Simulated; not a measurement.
Results of a calculation; reference values are marked as such.
Problem. The uranium ion U6+ is in [Rn]. Level of theory: scalar-relativistic Kohn-Sham, BLYP, spin-polarised, spherical densities, finite nucleus; Fermi nuclear charge, rms radius of each element as measured or else 0.836 A^(1/3) + 0.57 fm (a radial shooting solver on a logarithmic mesh with Libxc functionals). Open shells are filled with parallel spins first. One electron is removed from 5d, 6s, 6p, 5p in turn, with full relaxation. Which removal costs least, and what does each cost?

Solution. 6p 92.264 eV; 6s 121.64 eV; 5d 182.93 eV; 5p 293.44 eV. The 6p electron leaves first.

Run times: 5 timed runs behind this needed 0.22 to 0.25 s of wall time each (median 0.24 s), on one thread (processor not recorded).
